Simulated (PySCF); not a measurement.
**Stretching FmH**

Set-up: basis Fm cc-pVDZ-X2C, H cc-pVDZ-DK; spin-free X2C with a Gaussian nucleus; PySCF 2.14. Energies in eV from Fm (5f12 7s2) + H in their ground configurations at the same level. State: quartet, about 12.0 electrons in the 5f shell (Mulliken), real f orbitals that mix terms.

All columns are PBE0. A positive dipole means Fm(−)H(+).

```tsv
R (Å)	E (eV)	μ (D)	Mulliken charge on Fm (basis-dependent)	HOMO (eV)	LUMO (eV)	Mayer bond order	⟨S²⟩
1.786	-0.974	-2.34	0.21	-3.82	-1.78	0.94	3.75
1.869	-1.144	-2.53	0.20	-3.89	-1.84	0.93	3.75
1.952	-1.241	-2.71	0.19	-3.96	-1.90	0.92	3.75
2.015	-1.277	-2.85	0.19	-4.02	-1.95	0.92	3.75
2.077	-1.288	-2.99	0.19	-4.07	-2.00	0.91	3.75
2.139	-1.278	-3.12	0.19	-4.12	-2.04	0.90	3.75
2.222	-1.239	-3.30	0.19	-4.19	-2.11	0.89	3.75
2.326	-1.161	-3.49	0.20	-4.28	-2.18	0.88	3.76
2.451	-1.040	-3.68	0.20	-4.39	-2.26	0.85	3.76
```

A fit through these points gives, at Re = 2.076 Å, μ = -2.99 D and dμ/dR = -2.19 D/Å; the reduced mass is 1.004 u.

**Question.** How strong is the fundamental in the double-harmonic approximation, I = 42.26·(dμ/dR)²/μred km/mol?

**Answer.** I = 42.26·(-2.19)²/1.004 = 202 km/mol at PBE0.

These are scalar-relativistic numbers at best; spin–orbit coupling would shift them, the dissociation energy most. With d or f electrons several states lie close, and the lowest PBE0 determinant need not be the measured ground state.
